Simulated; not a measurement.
Consider the ligand exchange at a Y–F bond: `[NH2][Y]([NH2])[F]` + NH₃ → `[NH2][Y]([NH2])[NH2]` + H–F.

Calculated with an electronic-structure code (gas phase, PBE0-D4/def2-TZVP geometries, no zero-point term in ΔE). CCSD(T)/CBS adds triple-zeta CCSD(T) − MP2 to the extrapolated MP2 energy (def2 sets, frozen cores). This one scheme is used for every species. Functionals use def2-TZVPP. HSE06 is defined as in plane-wave codes. def2 core potentials past Kr. For Y outer-core shells are correlated without core-valence functions, which leaves a few kJ/mol of doubt a bond. One conformer a species, not always the lowest.

| level | ΔE (kJ/mol) |
| --- | --- |
| LDA (SPW92) | 138.4 |
| HSE06-D4 | 139.9 |
| CAM-B3LYP | 151.0 |
| RPA@PBE/def2-TZVPP | 131.2 |

Question: What does CCSD(T)/CBS give? (Best estimate.)

Answer: Computed: +136.3 kJ/mol. The listed levels differ from it by 2.1, 3.6, 14.7, -5.1 kJ/mol.

Question: What do rigid-rotor, harmonic-oscillator terms from PBE0-D4/def2-TZVP frequencies (298.15 K, 1 bar) make of the CCSD(T)/CBS value? (An estimate is asked.)

Answer: The calculation gave: ΔZPE = -7.7 kJ/mol, ΔH = +130.2 kJ/mol, ΔS = -12 J/(mol·K), ΔG = +133.8 kJ/mol.

Largest T1 diagnostic among the species: 0.013.

From r2SCAN to r2SCAN0 (25 % exact exchange), in def2-TZVPP and without D4, ΔE moves by −3.4 kJ/mol. In def2-TZVPP, CCSD(T) changes the Hartree–Fock value by −15.1 kJ/mol (the triples alone add −1.4 kJ/mol) and MP2 by −16.4 kJ/mol. The D4 term adds −3.1 kJ/mol with B3LYP and −1.9 kJ/mol with PBE0; it sums over pairs of atoms, weighted by their polarisabilities, and B3LYP, whose exchange is more repulsive, gets the larger term.

B3LYP here is the variant with VWN-RPA as its local correlation; programs differ in this.

Wall times of runs on species here (2 to 10 atoms): PBE0-D4/def2-TZVPP single point (4 runs), 0.15 to 2.1 s each; PBE0-D4/def2-TZVP relaxation (4 runs), 0.76 to 21 s each; PBE0-D4/def2-TZVP vibrational analysis (4 runs), 1.2 to 96 s each; CCSD(T)/def2-TZVPP single point (4 runs), 0.25 s to 2.4 min each. They ran on 2 to 4 threads of AMD EPYC 7R13 or Arm Neoverse V1 (where recorded). Some hosts were shared, and the program was a development build.
